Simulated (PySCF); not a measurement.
Lowest singlet excitation (eV) of eight boron compounds: TDA-PBE beside TDA-B3LYP, computed with PySCF for isolated molecules in the bases named; differences from unrounded values. The eight are the first of their class met in an unordered collection, after screening for sound electronic states; none was chosen by its value. Each molecule has one DFT geometry for both levels.

| molecule | basis | TDA-B3LYP | TDA-PBE | difference |
|---|---|---|---|---|
| C2H6BFN2, SMILES FC(B(N)N)=C | def2-SVPD | 5.74 | 4.98 | -0.76 |
| C₂H₄BF₂N, SMILES C=C(F)B(N)F | def2-SVPD | 6.39 | [?] | [?] |
| C₃H₅BO₂, SMILES O=CB(O)C=C | def2-SVPD | 2.88 | 2.51 | -0.38 |
| C3H6BFO2, SMILES F[C@@H]1[C@@H](C1)B(O)O | def2-SVPD | 6.96 | 6.18 | -0.78 |
| C3H7BO2, SMILES C1COB1CO | def2-SVPD | 6.15 | [?] | [?] |
| C2H6BNO, SMILES NB1CCO1 | def2-SVPD | 6.43 | 5.90 | -0.53 |
| B(CF3)(H)(OH) (CH2BF3O), SMILES C(F)(BO)(F)F | def2-SVPD | 6.53 | [?] | [?] |
| C3H5BN2O, SMILES CB(O)/C=N\C#N | def2-SVPD | 3.11 | 2.81 | -0.31 |

Some entries are withheld; supply them. (An estimate is asked for; the answer gives what the named calculation found.)


- B(CF3)(H)(OH) (CH2BF3O), SMILES C(F)(BO)(F)F, TDA-PBE: 6.02
- B(CF3)(H)(OH) (CH2BF3O), SMILES C(F)(BO)(F)F, difference: -0.51
- C3H7BO2, SMILES C1COB1CO, TDA-PBE: 5.28
- C3H7BO2, SMILES C1COB1CO, difference: -0.87
- C₂H₄BF₂N, SMILES C=C(F)B(N)F, TDA-PBE: 5.93
- C₂H₄BF₂N, SMILES C=C(F)B(N)F, difference: -0.47

TDA-PBE lies below TDA-B3LYP in 8 and above it in 0 of the eight; the mean signed difference is -0.58 and the largest -0.87 eV.
